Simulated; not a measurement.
Reactions of CH3ClOSSi (`S[SiH]1OC1Cl`).

Program: an electronic-structure code. Geometries: PBE0-D4/def2-TZVP. ΔE: electronic, gas phase. CCSD(T)/CBS adds triple-zeta CCSD(T) − MP2 to the extrapolated MP2 energy (def2 sets, frozen cores). This one scheme is used for every species, atoms too. For atomizations the MP2-based limit and the directly extrapolated one differ by several kJ/mol either way, and by 10 to 25 for some Ge, Se and Sn compounds, so smaller differences from it don't rank the levels. Functionals use def2-TZVPP. No spin–orbit coupling; open shells (•) take unrestricted orbitals. Spin–orbit coupling would lower the free atoms: a little for C, Cl, O, S, Si. Elements past krypton have def2 core potentials. Bonds to Br, Ga, Sn are less sure, by a few kJ/mol each and by 10 to 20 or more in all where they break to atoms, as the def2 sets lack core-valence functions. Scalar relativity is left out up to krypton. One conformer a species, not always the lowest.

| reaction | CCSD/CBS(def2) (kJ/mol) | HF/CBS(def2) (kJ/mol) | ωB97X-V (kJ/mol) | CCSD(T)/CBS(def2) (kJ/mol) |
| --- | --- | --- | --- | --- |
| `S[Si@H]1O[C@@H]1Cl` + HBr → `S[Si@@H]1O[C@H]1Br` + HCl | -7 | -3 | -4 | -8 |
| `S[Si@H]1O[C@@H]1Cl` + H₂O → `O[Si@@H]1O[C@@H]1Cl` + H₂S | -51 | -69 | -53 | -48 |
| `S[Si@H]1O[C@@H]1Cl` + H₂ → `S[SiH]1CO1` + HCl | -79 | -95 | -71 | -72 |
| `S[Si@H]1O[C@@H]1Cl` + `[NH2][Sn][SH]` → `N[Si@H]1O[C@H]1Cl` + `[SH][Sn][SH]` | -75 | -86 | -71 | -73 |
| `S[Si@H]1O[C@@H]1Cl` + H₂ → `ClC1O[SiH2]1` + H₂S | 43 | 24 | 45 | 49 |
| `S[Si@H]1O[C@@H]1Cl` + `FB(F)O[SiH3]` → `F[Si@H]1O[C@@H]1Cl` + `FB(S)O[SiH3]` | 6 | 11 | 4 | 6 |
| `S[Si@H]1O[C@@H]1Cl` + `BB[SiH3]` → `ClC1O[SiH2]1` + `BB([SiH3])S` | -25 | -20 | -25 | -28 |
| `S[Si@H]1O[C@@H]1Cl` + `O=[C](O)[GaH2]` → `O[Si@@H]1O[C@@H]1Cl` + `O=[C](S)[GaH2]` | -16 | -10 | -6 | -17 |
| `S[Si@H]1O[C@@H]1Cl` → C• + Cl• + 3 H• + O• + S• + Si• | 2666 | 1832 | 2750 | 2731 |
| `S[Si@H]1O[C@@H]1Cl` + NH₃ → `N[Si@H]1O[C@H]1Cl` + H₂S | -15 | -27 | -15 | -12 |

Largest T1 diagnostic: 0.017, for `O=[C](O)[GaH2]`.

Wall times of runs on species here (2 to 10 atoms): PBE0-D4/def2-TZVPP single point (21 runs), 0.05 to 5.5 s each on 2 to 4 threads; wB97X-V/def2-TZVPP single point (21 runs), 0.15 to 12 s each on 2 to 4 threads; CCSD(T)/def2-TZVPP single point (21 runs), 0.1 s to 2.8 min each on 2 to 4 threads, plus one NVIDIA H100 GPU for one of the runs; PBE0-D4/def2-TZVP vibrational analysis (20 runs), 0.15 s to 3.1 min each on 2 to 4 threads. They ran on various AMD EPYC, Arm Neoverse and Intel Xeon processors (where recorded). Some hosts and some GPUs were shared with other jobs. The program was a development build.
